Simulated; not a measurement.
Values are calculated unless marked as measured or tabulated.
Valence configurations of the hassium ion Hs+ (all share [Rn]). Level of theory: scalar-relativistic Kohn-Sham, PBE, spin-polarised, spherical densities, finite nucleus; open shells are filled with parallel spins first (spin-orbit coupling, left out, can overturn this in heavy ions); Fermi nuclear charge, rms radius 5.97 fm (estimated from 0.836 A^(1/3) + 0.57 fm) (a radial shooting solver on a logarithmic mesh with Libxc functionals). Energies are relative to 5f14 6d5 7s2; eigenvalues in eV for spin up.

valence,E (eV),moment (Bohr magnetons),e(5f),e(6d),e(7p),e(7s)
5f14 6d5 7s2,0.000,5,-52.919,-15.235,-,-16.552
5f14 6d6 7s1,1.972,5,-51.110,-14.072,-,-15.963
5f14 6d4.5 7s2 7p0.5,3.994,5,-54.936,-16.640,-8.301,-17.592
5f14 6d5 7s1 7p1,6.159,7,-54.811,-17.050,-8.736,-18.148
5f14 6d3 7s2 7p2,18.083,5,-60.970,-20.673,-10.243,-20.501
5f13 6d6 7s2,42.308,5,-59.431,-16.296,-,-16.838
5f13 6d7 7s1,43.563,5,-57.490,-15.030,-,-16.221
5f13 6d8,46.697,3,-55.741,-13.564,-,-
5f13 6d5 7s2 7p1,48.886,7,-63.440,-19.525,-9.131,-19.182
5f12 6d7 7s2,88.902,5,-65.939,-17.299,-,-17.059

NIST lists [Rn] 5f14 6d5 7s2 as the ground configuration; this level of theory agrees among the configurations tried. The energies are those of spherical high-spin densities, not of single terms.

Timing: 10 timed runs behind this needed 0.37 to 0.4 s of wall time each (median 0.38 s), on one thread (processor not recorded).
